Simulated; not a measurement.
Species: Gd. Configuration: [Xe] 4f7 5d1 6s2 (the NIST ground configuration). All-electron calculation, Dirac Kohn-Sham, BLYP, spin-unpolarised, spherical densities, finite nucleus; open shells are shared between the two j in proportion to 2j + 1; Fermi nuclear charge, rms radius 5.1569 fm. Program: a radial shooting solver on a logarithmic mesh with Libxc functionals.

Unscreened Slater integrals over Kohn-Sham orbitals (cm^-1). Large and small components are both included.

F0(5d5/2,5d5/2): 69613
F2(5d5/2,5d5/2): 33834
F4(5d5/2,5d5/2): 21607
F0(5d5/2,5d3/2): 70890
F2(5d5/2,5d3/2): 34510
G2(5d5/2,5d3/2): 34490
G4(5d5/2,5d3/2): 22051
F0(5d5/2,6s1/2): 55962
G2(5d5/2,6s1/2): 19299
F0(5d5/2,4f7/2): 93505
F2(5d5/2,4f7/2): 20664
F4(5d5/2,4f7/2): 9823.6
G1(5d5/2,4f7/2): 10318
G3(5d5/2,4f7/2): 7870.0
G5(5d5/2,4f7/2): 5877.1
F0(5d3/2,5d3/2): 72233
F2(5d3/2,5d3/2): 35262
F0(5d3/2,6s1/2): 56560
G2(5d3/2,6s1/2): 18616
F0(5d3/2,4f7/2): 96512
F2(5d3/2,4f7/2): 22048
G3(5d3/2,4f7/2): 8571.9
G5(5d3/2,4f7/2): 6392.0
F0(6s1/2,6s1/2): 49722
F0(6s1/2,4f7/2): 65193
G3(6s1/2,4f7/2): 2168.8
F0(4f7/2,4f7/2): 235780
F2(4f7/2,4f7/2): 110100
F4(4f7/2,4f7/2): 68704
F6(4f7/2,4f7/2): 49324

Run time: the calculation behind this took 0.22 s of wall time on one thread of Arm Neoverse N1. The host was shared with other jobs.
